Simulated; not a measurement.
Ideal-gas functions of `C[O][Al]([OH])[F]` at 400 K and 1 bar, from a frequency run at PBE0-D4/def2-TZVP.

Molar mass 94.02 g/mol, point group Cs (symmetry number 1), electronic degeneracy 1, moments of inertia 78.632, 184.025, 259.495 u Å². Harmonic wavenumbers (cm⁻¹, unscaled): 75, 92, 104, 228, 280, 293, 346, 632, 644, 885, 934, 1183, 1192, 1240, 1488, 1496, 1502, 3016, 3083, 3089, 3969.

Use S(trans) = R[1.5 ln M + 2.5 ln T − 1.1517]; rotational temperatures θ = 24.2544 K / I; S(rot) = R[ln(√π/σ · √(T³/θAθBθC)) + 1.5]; for each mode x = 1.438777 ν̃/T, S = R[x/(eˣ − 1) − ln(1 − e⁻ˣ)] and H = RT x/(eˣ − 1); 1 cm⁻¹ = 0.0119627 kJ/mol; R = 8.31446 J/(mol·K).

**Question.** By hand: the entropy, in J/(mol·K).

**Answer.** Translation 171.6. Rotation: θ = 0.3085, 0.1318, 0.0935 K, giving 115.1. Vibration, mode by mode: 19.23, 17.55, 16.54, 10.19, 8.60, 8.25, 7.01, 3.07, 2.97, 1.50, 1.30, 0.63, 0.61, 0.53, 0.25, 0.25, 0.24, 0.00, 0.00, 0.00, 0.00, in all 98.7. Electronic 0.0. Sum 385.4 J/(mol·K).

**Question.** By hand: H − E and G − E in kJ/mol, counted from the electronic energy.

**Answer.** Zero-point energy ½ × 25771 × 0.0119627 = 154.1; thermal vibration 19.5; translation, rotation and pV give 4 RT = 13.3. H − E = 186.9 kJ/mol, and G − E = 186.9 − 400 × 385.4/1000 = 32.7 kJ/mol.

Vibration gives 26 % of the entropy, 53.3 J/(mol·K) of it from the modes under 150 cm⁻¹: soft modes count most, and the harmonic formula is weakest for them. The sum counts one conformer and one mirror image; others add a mixing term.

Wall times of runs on this molecule (9 atoms): PBE0-D4/def2-TZVP relaxation, 59 s; PBE0-D4/def2-TZVP vibrational analysis, 4 min. They ran on 2 threads (processor not recorded). The program was a development build.
